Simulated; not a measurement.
All-electron atom: Cr23+ in 1s0.75 2p0.25 (fractional occupations, a model configuration). Calculated with a radial shooting solver on a logarithmic mesh with Libxc functionals: non-relativistic Kohn-Sham, exchange-only LDA, spin-polarised, spherical densities, point nucleus; open shells are filled with parallel spins first.

Normalised radial functions P(r) = r R(r), r in bohr:

```
   r/bohr * 2s up, o 3p up (the largest magnitude, 2.12, reaches the edge; | marks zero, & curves that meet)
 0.003585                             o  *
 0.004936                             o    *
 0.006744                             o     *
 0.009287                             o       *
  0.01279                             |o        *
  0.01761                             |o          *
  0.02426                             | o          *
   0.0334                             |  o          *
    0.046                             |    o      *
  0.06335                             |      *o
  0.08724                            *|         o
   0.1201                *            |           o
   0.1654      *                      |          o
   0.2278  *                          |   o
   0.3138        *            o       |
   0.4321           o      *          |
    0.595           o              *  |
   0.8195                   o         *
    1.128                          o  *
    1.554                             &
```

2s up (empty): eigenvalue -1880.4 eV, 1 radial node at r = 0.0835 bohr, <r> = 0.253 bohr, 90 % of the charge inside 0.384 bohr. 3p up (empty): eigenvalue -819.06 eV, 1 radial node at r = 0.254 bohr, <r> = 0.531 bohr, 90 % of the charge inside 0.782 bohr.

The run behind this took 0.02 s of wall time on one thread (processor not recorded).
